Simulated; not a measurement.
Values are calculated unless marked as measured or tabulated.
Ce11+, 47 electrons, occupied as [Ar] 3d10 4s2 4p5.5 4d10 5s1 4f0.5 (fractional occupations, a model configuration).

Code: a radial shooting solver on a logarithmic mesh with Libxc functionals. Model: scalar-relativistic Kohn-Sham, PBE, spin-polarised, spherical densities, finite nucleus; open shells are filled with parallel spins first (spin-orbit coupling, left out, can overturn this in heavy ions); Fermi nuclear charge, rms radius 4.8771 fm.

Energy parts (hartree):
total: -8824.5348
kinetic: 9354.1945
electron-nucleus: -21067.3075
Hartree: 3091.8878
exchange-correlation: -203.3096

Orbitals (lengths in bohr, moments of r in powers of bohr; <r^-3> diverges for s and p1/2; r(90%) holds 90 % of the orbital's charge):
| orbital | occ. | eigenvalue (hartree) | <r^-3> | r(90%) | <r^4> | <r^2> |
|---|---|---|---|---|---|---|
| 1s up | 1 | -1486.527 | - | 0.0443 | 1.775e-06 | 0.0008208 |
| 1s down | 1 | -1486.514 | - | 0.0443 | 1.775e-06 | 0.0008208 |
| 2s up | 1 | -243.5711 | - | 0.163 | 0.0002929 | 0.01306 |
| 2s down | 1 | -243.5635 | - | 0.163 | 0.0002929 | 0.01306 |
| 2p up | 3 | -218.8612 | 7975 | 0.150 | 0.0002144 | 0.01041 |
| 2p down | 3 | -218.8508 | 7975 | 0.150 | 0.0002144 | 0.01041 |
| 3s up | 1 | -57.56845 | - | 0.409 | 0.01187 | 0.08858 |
| 3s down | 1 | -57.55029 | - | 0.408 | 0.01186 | 0.08855 |
| 3p up | 3 | -49.70560 | 1599 | 0.414 | 0.01239 | 0.08856 |
| 3p down | 3 | -49.68637 | 1599 | 0.414 | 0.01237 | 0.08852 |
| 3d up | 5 | -38.53718 | 219.2 | 0.396 | 0.01027 | 0.07559 |
| 3d down | 5 | -38.51985 | 219.2 | 0.396 | 0.01025 | 0.07555 |
| 4s up | 1 | -16.64930 | - | 0.904 | 0.2895 | 0.4484 |
| 4s down | 1 | -16.59150 | - | 0.903 | 0.2889 | 0.4481 |
| 4p up | 3 | -14.05031 | 355.1 | 0.963 | 0.3692 | 0.5008 |
| 4p down | 2.5 | -13.99167 | 355.3 | 0.962 | 0.3679 | 0.5001 |
| 4d up | 5 | -10.29095 | 41.35 | 1.07 | 0.5521 | 0.5948 |
| 4d down | 5 | -10.23022 | 41.45 | 1.07 | 0.5485 | 0.5930 |
| 5s up | 1 | -6.85220 | - | 1.83 | 4.950 | 1.901 |
| 5s down | 0 | -6.76673 | - | 1.83 | 4.935 | 1.899 |
| 4f up | 0.5 | -6.20790 | 6.199 | 1.30 | 1.189 | 0.8104 |
| 4f down | 0 | -6.14237 | 6.252 | 1.30 | 1.170 | 0.8041 |

The highest occupied level is 4f up at -168.93 eV. The configuration is held as typed, so some empty levels lie below it. Summed over all electrons, <r^2> = 13.45 bohr^2, which gives a Langevin (diamagnetic) susceptibility term of -10.7 x 10^-6 cm^3/mol. The spin density at the nucleus is 259.2 e/bohr^3 (1s -0.3, 2s 0.6, 3s -0.5, 4s -0.1, 5s 259.6). The density falls to 0.001 e/bohr^3 at r = 2.31 bohr. Spin moment in Bohr magnetons: 2. The electron density at the nucleus is 3.977e+05 e/bohr^3 (large components only).

Timing: the run behind this took 0.27 s on one thread (processor not recorded).
